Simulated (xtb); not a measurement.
F2Sb (SMILES [F][Sb+][F]), charge +1, singlet, at a GFN2-xTB geometry; GFN2-xTB with ALPB(water) (xtb).

A correct input:

xtb was given this input:
```
$ xtb mol.xyz --gfn 2 --chrg 1 --uhf 0 --alpb water --json

# file mol.xyz
3

Sb     0.30909700     0.14576016     0.11713826
F     -1.01713081     0.56899201    -1.18080934
F     -0.73441883    -1.39496627     0.51702590
```

It converges to -11.31565 Eh.

Edit:
```diff
-$ xtb mol.xyz --gfn 2 --chrg 1 --uhf 0 --alpb water --json
+$ xtb mol.xyz --gfn 2 --chrg 1 --uhf 0 --alpb water --charge=0 --json
```

**Question.** What happens when this is run?

**Answer.** An option is misspelt. The program ignores the option; the run is otherwise unchanged.

Edit:
```diff
-$ xtb mol.xyz --gfn 2 --chrg 1 --uhf 0 --alpb water --json
+$ xtb mol.xyz --gfn 2 --chrg 1 --uhf 0 --alpb thhf --json
```

**Question.** What does the program do after this edit?

**Answer.** The solvent name is misspelt. The program stops before any SCF cycle: `-1- solv_model_loadInternalParam: solvent: 'thhf' is not parametrized`.

Edit:
```diff
-$ xtb mol.xyz --gfn 2 --chrg 1 --uhf 0 --alpb water --json
+$ xtb mol.xyz --gfn 3 --chrg 1 --uhf 0 --alpb water --json
```

**Question.** What does the program do after this edit?

**Answer.** --gfn 3 names no method. The program accepts it and gives the same energy as the correct input, -11.31565 Eh, so here the slip does no harm.

Edit:
```diff
-Sb     0.30909700     0.14576016     0.11713826
-F     -1.01713081     0.56899201    -1.18080934
-F     -0.73441883    -1.39496627     0.51702590
+Sb    0.58410868    0.27544678    0.22135923
+F    -1.92209866    1.07523907   -2.23140626
+F    -1.38785045   -2.63610420    0.97703735
```

**Question.** What happens when this is run?

**Answer.** Coordinates in bohr were typed where the program reads ångström. The run doesn't converge: `-1- scf: Self consistent charge iterator did not converge`.
